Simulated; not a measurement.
Polarisability of neutral dubnium, [Rn] 5f14 6d3 7s2, at imaginary frequency. All-electron calculation, scalar-relativistic Kohn-Sham, LDA (Slater exchange, Perdew-Wang correlation), spin-polarised, spherical densities, finite nucleus; open shells are filled with parallel spins first (spin-orbit coupling, left out, can overturn this in heavy ions); Fermi nuclear charge, rms radius 5.96 fm (estimated from 0.836 A^(1/3) + 0.57 fm). Program: a radial shooting solver on a logarithmic mesh with Libxc functionals. Response by self-consistent Sternheimer equations with the Hartree and adiabatic LDA kernel, the relativistic mass of each level held fixed and spin-orbit coupling left out.

w (hartree),alpha1(iw) (bohr^3)
0.00266,75.75
0.0143,75.09
0.0360,71.82
0.0697,64.41
0.118,53.85
0.186,41.94
0.280,30.38
0.413,20.70
0.605,13.49
0.892,8.504
1.35,5.163
2.12,2.939
3.59,1.479
6.94,0.5773
17.5,0.1297

Static values: alpha1 = 75.78 bohr^3 (11.23 angstrom^3; uncoupled 155.6). C6 = 969.8, triple-dipole C9 = 48800 atomic units. One-pole (London) frequency 4 C6 / (3 alpha1^2) = 0.225 hartree, against 0.132 for minus the highest occupied eigenvalue. Recommended static value: 42 bohr^3 (Schwerdtfeger and Nagle, 2023 table).

The calculation behind this took 4.3 s of wall time on one thread (processor not recorded).
